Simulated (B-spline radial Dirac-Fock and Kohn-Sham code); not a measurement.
**Subshell cross sections of Lr⁺, photon energy 2500 eV**

System: lawrencium as Lr⁺ in the configuration [Rn] 5f14 6d2 (an excited configuration).

Input of the calculation (task.json; shells as n, l, electrons):

```json
{"items": [{
  "Z": 103,
  "q": 1,
  "cfg": [[1, 0, 2], [2, 0, 2], [2, 1, 6], [3, 0, 2], [3, 1, 6], [3, 2, 10], [4, 0, 2], [4, 1, 6], [4, 2, 10], [4, 3, 14], [5, 0, 2], [5, 1, 6], [5, 2, 10], [5, 3, 14], [6, 0, 2], [6, 1, 6], [6, 2, 2]],
  "A": 266,
  "rrms": 5.9465,
  "do": ["binding", "quiet", "photo", "scan"],
  "hv": [21.22, 60, 200, 220.0, 457.0, 1253.6, 2500.0, 4440.0, 5414.7, 12100.0, 13900.0, 15000, 17479.3, 54100.0, 56000.0, 200000]
}]}
```

Launch: `python xray_run.py task.json out`

These are calculated numbers from a B-spline atomic structure program; the model is independent-particle photoionisation in a Dirac-Hartree-Slater potential with a Latter tail, all multipoles, thresholds from Dirac-Fock ΔSCF. The asymmetry parameter β is from the dipole term alone. Kinetic energies are from the vacuum level. Open shells are spread statistically over j, without multiplet splitting.

The last column is dσ/dΩ = σ/(4π) · [1 − (β/2) P₂(cos θ)] at θ = 90° from the beam of unpolarised light.

```tsv
subshell	electrons	binding (eV)	kinetic (eV)	σ (kb)	β	dσ/dΩ (kb/sr)
4s	2	2195.4	304.6	14.3	1.05	1.44
4p1/2	2	1983.1	516.9	11.9	0.53	1.07
4p3/2	4	1536.4	963.6	65.3	0.91	6.38
4d3/2	4	1205.5	1294.5	92.8	0.78	8.83
4d5/2	6	1127.6	1372.4	137	1.12	13.9
4f5/2	6	690.5	1809.5	130	1.01	13.0
4f7/2	8	669.1	1830.9	163	1.02	16.3
5s	2	530.1	1969.9	5.61	1.35	0.597
5p1/2	2	439.6	2060.4	5.16	1.38	0.552
5p3/2	4	323.3	2176.7	19.2	1.31	2.02
5d3/2	4	189.9	2310.1	21.0	1.14	2.15
5d5/2	6	172.6	2327.4	29.8	1.38	3.18
5f5/2	6	22.56	2477.4	14.9	1.13	1.52
5f7/2	8	19.98	2480.0	18.1	1.13	1.85
6s	2	85.12	2414.9	1.22	1.39	0.131
6p1/2	2	55.59	2444.4	0.972	1.47	0.106
6p3/2	4	36.41	2463.6	2.84	1.36	0.303
6d3/2	0.8	9.63	2490.4	0.218	1.19	0.0225
6d5/2	1.2	9.27	2490.7	0.262	1.41	0.0282
```

Branching ratios of the spin-orbit partners (statistical value in brackets): 4p 5.50 (2.00), 4d 1.47 (1.50), 4f 1.25 (1.33), 5p 3.72 (2.00), 5d 1.42 (1.50), 5f 1.22 (1.33), 6p 2.92 (2.00), 6d 1.20 (1.50).
